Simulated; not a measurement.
A set of 12 reactions (group exchange), with CCSD(T)/CBS values in kJ/mol:

| reaction | ΔE |
| --- | --- |
| `C[SiH](N)CS` + H–F → `C[SiH2]N` + `FCS` | 96.6 |
| `C[O][In]([Cl])[Cl]` + `c1cscn1` → `Cc1nccs1` + `[OH][In]([Cl])[Cl]` | -81.3 |
| `B[SiH2][SiH](N)F` + `FBr` → `BBr` + `N[SiH](F)[SiH2]F` | -467.7 |
| `C=[CH][AlH][CH3]` + `C#COC` → `C#CO[CH2][AlH][CH3]` + `C=C` | -9.4 |
| `[CH3][GaH][CH2]O` + `N#[C][GeH2][SH]` → `[CH3][GaH][GeH2][C]#N` + `OCS` | 12.0 |
| `C#CCNCO` + `CCOC` → `C#CCOCC` + `CNCO` | 2.7 |
| `[NH2][Na]` + `C#CCC` → `C#[C][Na]` + `CCN` | -2.0 |
| `[CH3][In]([NH2])[SiH2][TeH]` + CH₄ → `[CH3][In]([CH3])[NH2]` + `[SiH3][TeH]` | 69.5 |
| `N#CC[SiH3]` + `C=C[Se]CC` → `CC[Se][SiH3]` + `C=CCC#N` | -59.9 |
| `NC#C[SeH]` + `[SnH4]` → `[SeH][SnH3]` + `C#CN` | -121.0 |
| `[OH][AlH][CH2]Br` + `C=C` → `C=CCBr` + `[OH][AlH2]` | 34.7 |
| `C[SiH2]C(F)BF` + `C=C(N)Cl` → `C=C(N)BF` + `C[SiH2]C(F)Cl` | -22.7 |

Gas-phase electronic energies from the program, PBE0-D4/def2-TZVP geometries. CBS: MP2 limit from def2 TZ/QZ plus the TZ coupled-cluster correction, frozen cores. This one scheme is used for every species. DFT in def2-TZVPP. B3LYP here is the variant with VWN-RPA as its local correlation; programs differ in this. def2 core potentials past Kr. For Br, Ga, Ge, In, Na, Se, Sn, Te outer-core shells are correlated without core-valence functions, which leaves a few kJ/mol of doubt a bond. Scalar relativity is left out up to krypton. Each species was taken in one conformer, which may not be the lowest. Close contacts that the SMILES don't draw, and that count in the energies: Br···Al 2.72 Å in `[OH][AlH][CH2]Br`.

Problem. Give the mean, mean absolute and largest difference (level minus CCSD(T)/CBS, kJ/mol) for: PBE-D4, r2SCAN-D4, B3LYP-D4, ωB97X-V, ωB97M-V, B2PLYP, r2SCAN, PBE0, CCSD/def2-TZVPP, CCSD(T)/def2-TZVPP, MP2/def2-QZVPP, SCS-MP2/def2-QZVPP, HF/CBS(def2), CCSD/CBS(def2). (Best estimate.)

Solution. The calculation gave: 
| level | mean | mean absolute | largest |
| --- | --- | --- | --- |
| PBE-D4 | 5.4 | 10.1 | 45.4 |
| r2SCAN-D4 | 2.0 | 6.0 | 15.7 |
| B3LYP-D4 | 2.8 | 6.8 | 21.9 |
| ωB97X-V | 0.4 | 6.2 | -17.5 |
| ωB97M-V | 0.4 | 4.6 | 12.1 |
| B2PLYP | 0.4 | 5.2 | -19.3 |
| r2SCAN | 1.6 | 6.0 | -17.0 |
| PBE0 | 1.2 | 5.9 | 19.9 |
| CCSD/def2-TZVPP | -0.5 | 5.1 | -13.7 |
| CCSD(T)/def2-TZVPP | 0.4 | 4.5 | 16.0 |
| MP2/def2-QZVPP | 0.0 | 5.5 | -21.9 |
| SCS-MP2/def2-QZVPP | -0.5 | 4.1 | -11.5 |
| HF/CBS(def2) | -7.3 | 13.3 | -40.0 |
| CCSD/CBS(def2) | -0.9 | 2.2 | -5.8 |

The largest T1 diagnostic in the set is 0.015, for `c1cscn1` (customary mark 0.02).

CCSD(T)/CBS is a level of theory with its own doubt, and the functionals carry their triple-zeta basis error, so these figures describe this set and don't rank the functionals.

Wall-clock times of runs on species here (2 to 14 atoms): PBE-D4/def2-TZVPP single point (47 runs), 0.2 to 6.5 s each on 2 to 4 threads, plus one NVIDIA H100 GPU for 4 of the runs; wB97X-V/def2-TZVPP single point (47 runs), 0.4 to 15 s each on 2 to 4 threads, plus one NVIDIA H100 GPU for 4 of the runs; CCSD(T)/def2-QZVPP single point (11 runs), 0.75 s to 2.9 min each on 2 threads, plus one NVIDIA H100 GPU for 4 of the runs; PBE0-D4/def2-TZVP vibrational analysis (36 runs), 1.2 s to 5.2 min each on 2 to 4 threads, plus one NVIDIA H100 GPU for one of the runs. They ran on various AMD EPYC, Arm Neoverse and Intel Xeon processors (where recorded). Some hosts and some GPUs were shared, and the program was a development build.
